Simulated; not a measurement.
Reaction (cleavage of the Si–B bond): `BCB(N)[SiH3]` + `[OH][Sc]([OH])[OH]` → `[OH][Sc]([OH])[O][SiH3]` + `BCBN`

Isolated molecules relaxed with PBE0-D4/def2-TZVP; ΔE leaves out vibrations. CCSD(T)/CBS is the MP2 limit (def2-TZVPP, def2-QZVPP) plus CCSD(T) − MP2 in def2-TZVPP, frozen cores. For Sc outer-core shells are correlated without core-valence functions, which leaves a few kJ/mol of doubt a bond. Scalar relativity is left out up to krypton. One conformer a species, not always the lowest.

```
                  species  HF/def2-SVP energy (Eh)
           `BCB(N)[SiH3]`               -435.68479
     `[OH][Sc]([OH])[OH]`               -986.02017
`[OH][Sc]([OH])[O][SiH3]`              -1276.07678
                   `BCBN`               -145.68864
```

Problem. Work out ΔE.

Solution. ΔE = (-1276.07678) + (-145.68864) − (-435.68479) − (-986.02017) = -0.06046 Eh = -1.65 eV. CCSD(T)/CBS gives -1.38 eV.

Largest T1 diagnostic among the species: 0.016.

From r2SCAN to r2SCAN0 (25 % exact exchange), in def2-TZVPP and without D4, ΔE moves by −0.05 eV. Leaving LDA and LC-ωPBE aside and taking each functional with its dispersion term where it has one, the values, not all of them listed here, spread over 0.40 eV, from BHLYP-D4 to revPBE-D4. LDA lies +0.06 eV from PBE without D4.

Wall-clock times of runs on species here (7 to 14 atoms): revPBE-D4/def2-TZVPP single point (4 runs), 1.5 to 2.5 s each; PBE0-D4/def2-TZVP vibrational analysis (4 runs), 69 s to 2.4 min each. They ran on 2 to 4 threads of Arm Neoverse V1 or Intel Xeon Platinum 8581C (where recorded). Some hosts were shared, and the program was a development build.
